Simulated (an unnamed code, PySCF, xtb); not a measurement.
Energy difference R1 → 2 P1, each structure at its B3LYP-D3(BJ)/def2-TZVP stationary point, reached from a drawn start (curvature not checked).
P1: H2O (SMILES O), charge 0, multiplicity 1.
R1, H4O2 (SMILES O.O) (charge 0, multiplicity 1):
```xyz
6

O     -1.65296    -0.01664     0.00000
H     -0.68683     0.07703     0.00000
H     -1.99666     0.88150     0.00000
O      1.24383     0.01745     0.00000
H      1.54621    -0.47957     0.76811
H      1.54621    -0.47957    -0.76811
```

P less R. No zero-point or thermal terms. One arrangement of each flexible species, with no search for the lowest. No counterpoise correction.

Frozen-core correlation throughout. CBS(a, b) extrapolates the correlation energy as X⁻³ and adds the Hartree–Fock energy of set b.

Programs: unnamed code (Gaussian basis) for Hartree–Fock, density functionals and correlated methods; PySCF for the D3/D4 terms; xtb for the GFN methods. Each number belongs to the level named beside it.

The comparison value is 217.6 meV (CCSD(T)/CBS(aug-cc-pVTZ, aug-cc-pVQZ)). It is a level with limits of its own, not the exact answer.

Question: Order these levels by how close they come to the comparison value for the reaction energy, closest first: GFN2-xTB, HF/aug-cc-pVQZ, BLYP/def2-TZVPPD, revPBE-D4/def2-TZVPPD, SVWN5/def2-TZVPPD. Give each level's value less the comparison value.

Answer: GFN2-xTB (-2.3 meV), revPBE-D4/def2-TZVPPD (-20.5 meV), BLYP/def2-TZVPPD (-38.7 meV), HF/aug-cc-pVQZ (-71.8 meV), SVWN5/def2-TZVPPD (133.1 meV)

The unnamed code is a program for electronic structure.
